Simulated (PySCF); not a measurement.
A PySCF script (with the pyscf-properties extension) for the NMR shieldings of `C1(N(C)C)=PC([SiH3])=CO1`, C5H10NOPSi, on a PBE0-D3(BJ)/def2-SVP geometry:

```python
import basis_set_exchange as bse
import numpy as np
from pyscf import gto, dft
from pyscf.prop import nmr

atoms = """
C    -2.534869    0.801250   -0.813210
N    -1.770494   -0.170279   -0.069394
C    -2.318297   -1.491477    0.085740
C    -0.430787   -0.040394    0.090977
O     0.064557    1.183371   -0.147068
C     1.404092    1.239807    0.079978
C     1.981373    0.082635    0.482174
Si    3.796763   -0.072132    0.864397
P     0.749973   -1.231895    0.582448
H    -2.587894    0.555444   -1.891338
H    -2.082868    1.793739   -0.707442
H    -3.560611    0.841489   -0.417414
H    -2.087433   -2.148921   -0.774928
H    -3.409304   -1.424384    0.197557
H    -1.904292   -1.962557    0.991641
H     1.832653    2.224208   -0.105198
H     4.442804   -1.109513    0.004060
H     4.015804   -0.456705    2.291862
H     4.456434    1.246619    0.611752
"""
names = dict.fromkeys(["C", "N", "O", "Si", "P", "H"], "pcSseg-1")
basis = {el: gto.basis.parse(bse.get_basis(n, elements=[el], fmt="nwchem")) for el, n in names.items()}
mol = gto.M(atom=atoms, basis=basis, charge=0, verbose=0)
mf = dft.RKS(mol, xc="CAM-B3LYP")
mf.grids.level = 2
mf.grids.alignment = dft.numint.BLKSIZE   # the property module wants whole blocks of grid points
mf.conv_tol = 1e-9
mf.kernel()

calc = nmr.RKS(mf)   # GIAO
C = mf.mo_coeff
Co = C[:, mf.mo_occ > 0]
resp = mf.gen_response(singlet=True, hermi=2)
def vind(x):   # induced exchange potential for any number of trial vectors
    d = np.einsum("pi,xij,qj->xpq", C, 2 * x.reshape(-1, C.shape[1], Co.shape[1]), Co, optimize=True)
    return np.einsum("xpq,pi,qj->xij", resp(d - d.transpose(0, 2, 1)), C, Co, optimize=True).ravel()
mo1, _ = nmr.rhf.solve_mo1(calc, with_cphf=vind)
sigma = calc.kernel(mo1)
for i, s in enumerate(sigma):   # ppm
    print("%2d %-2s %9.2f" % (i, mol.atom_pure_symbol(i), np.trace(s) / 3))
```

Q: Give the expected output.

A: 
```
 0 C     145.76
 1 N     171.80
 2 C     142.82
 3 C     -30.87
 4 O      17.26
 5 C      32.66
 6 C      50.17
 7 Si    420.28
 8 P     269.50
 9 H      28.73
10 H      27.31
11 H      28.89
12 H      28.69
13 H      28.69
14 H      28.35
15 H      24.24
16 H      26.92
17 H      26.93
18 H      27.08
```

These numbers come from an equivalent density-fitted implementation of the same equations, which agrees with the script to about 0.01 ppm for H and up to a few tenths of a ppm for heavy atoms, so last digits may differ.

Q: Turn these shieldings into chemical shifts. δ = σ(ref) − σ, references computed at the same level: TMS for 13C (σ = 182.45 ppm), 29Si (σ = 343.41 ppm), 1H (σ = 31.33 ppm); 15N (σ = 267.29 ppm) against NH3; 17O (σ = 338.55 ppm) vs H2O; 31P (σ = 299.17 ppm) vs H3PO4.

A: Averaging equivalent atoms: C 3: 213.3; C 5: 149.8; C 6: 132.3; C 0/2: 38.2; N 1: 95.5; O 4: 321.3; Si 7: -76.9; P 8: 29.7; H 15: 7.09; H 16/17/18: 4.35; H 9/10/11/12/13/14: 2.88 ppm. Unscaled 17O shifts of doubly bonded oxygen tend to come out too high, by tens of ppm or more. Experimental scales use liquid or dissolved standards, which lie at an offset from isolated NH3 (liquid NH3: subtract about 20 ppm) and H2O (liquid H2O: subtract about 36 ppm) and H3PO4.

Size and cost of the density-fitted run: 217 basis functions, 55 s wall time on 1 thread of an Intel Xeon Platinum 8488C, shared host; peak memory 1.2 GiB.
